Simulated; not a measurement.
Species: Bk XXXIX. Configuration: [Kr] 4d10 4f13.

All-electron calculation, non-relativistic Kohn-Sham, LB94 model potential, spin-polarised, spherical densities, point nucleus; open shells are filled with parallel spins first (spin-orbit coupling, left out, can overturn this in heavy ions); relativity is left out, which matters for an element this heavy. Program: a radial shooting solver on a logarithmic mesh with Libxc functionals.

Energy parts (hartree):
| part | energy |
|---|---|
| kinetic | 28399.6873 |
| electron-nucleus | -64417.1051 |
| Hartree | 8063.7123 |
(The LB94 potential has no energy functional, so no total or exchange-correlation energy is given.)

Orbitals (lengths in bohr, moments of r in powers of bohr; <r^-3> diverges for s and p1/2):
| orbital | occ. | eigenvalue (hartree) | <r^-3> |
|---|---|---|---|
| 1s down | 1 | -4178.383 | - |
| 1s up | 1 | -4178.383 | - |
| 2s down | 1 | -772.4978 | - |
| 2s up | 1 | -772.4952 | - |
| 2p down | 3 | -750.7084 | 33360 |
| 2p up | 3 | -750.7064 | 33360 |
| 3s up | 1 | -232.6734 | - |
| 3s down | 1 | -232.6514 | - |
| 3p up | 3 | -221.8342 | 7685 |
| 3p down | 3 | -221.8164 | 7687 |
| 3d up | 5 | -201.5614 | 1409 |
| 3d down | 5 | -201.5528 | 1410 |
| 4s up | 1 | -92.62679 | - |
| 4s down | 1 | -92.56691 | - |
| 4p up | 3 | -87.48691 | 2111 |
| 4p down | 3 | -87.42632 | 2109 |
| 4d up | 5 | -77.90603 | 363.5 |
| 4d down | 5 | -77.84376 | 363.2 |
| 4f up | 7 | -64.68617 | 99.43 |
| 4f down | 6 | -64.62489 | 99.45 |

The highest occupied level is 4f down at -1758.5 eV. The density falls to 0.001 e/bohr^3 at r = 1.00 bohr.

Timing: the run behind this needed 0.21 s of wall time on one thread (processor not recorded).
